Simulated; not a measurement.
Values are calculated unless marked as measured or tabulated.
Pa22+, configuration [Xe] 4f14 5d1 (the NIST ground configuration). Level of theory: non-relativistic Kohn-Sham, LDA (Slater exchange, Perdew-Wang correlation), spin-unpolarised, spherical densities, point nucleus; relativity is left out, which matters for an element this heavy (a radial shooting solver on a logarithmic mesh with Libxc functionals).

Normalised radial functions P(r) = r R(r), r in bohr:

r,4s,6s,6p
0.001475,0.1851,0.0647,0.0028
0.001952,0.2341,0.0818,0.0047
0.002582,0.2913,0.1018,0.0080
0.003417,0.3549,0.1240,0.0135
0.004521,0.4193,0.1465,0.0225
0.005981,0.4744,0.1657,0.0368
0.007978,0.5026,0.1754,0.0595
0.01056,0.4763,0.1660,0.0922
0.01397,0.3659,0.1271,0.1368
0.01848,0.1458,0.0497,0.1914
0.02445,-0.1809,-0.0648,0.2456
0.03235,-0.5477,-0.1927,0.2762
0.0428,-0.7977,-0.2775,0.2459
0.05664,-0.7122,-0.2412,0.1178
0.07494,-0.1562,-0.0382,-0.1050
0.09995,0.7031,0.2612,-0.3323
0.1322,1.1840,0.3952,-0.3598
0.175,0.6726,0.1448,-0.0639
0.2315,-0.6894,-0.3533,0.3859
0.3063,-1.8244,-0.5274,0.5069
0.4053,-1.8406,0.0004,0.0055
0.5363,-1.0498,0.6883,-0.6547
0.7096,-0.3412,0.5087,-0.5574
0.9388,-0.0576,-0.5464,0.4198
1.252,-0.0039,-1.1654,1.1302
1.657,-0.0001,-0.7323,0.7995
2.192,0.0000,-0.1874,0.2328
2.9,0.0000,-0.0174,0.0253
3.838,0.0000,-0.0005,0.0008

4s: eigenvalue -1547.0 eV, 3 radial nodes at r = 0.0211, 0.0792, 0.203 bohr, <r> = 0.369 bohr, 90 % of the charge inside 0.525 bohr. 6s (empty): eigenvalue -378.11 eV, 5 radial nodes at r = 0.0211, 0.0778, 0.190, 0.405, 0.821 bohr, <r> = 1.22 bohr, 90 % of the charge inside 1.68 bohr. 6p (empty): eigenvalue -354.05 eV, 4 radial nodes at r = 0.0664, 0.182, 0.406, 0.844 bohr, <r> = 1.27 bohr, 90 % of the charge inside 1.74 bohr.

Time and hardware: the calculation behind this took 0.1 s of wall time on one thread (processor not recorded).
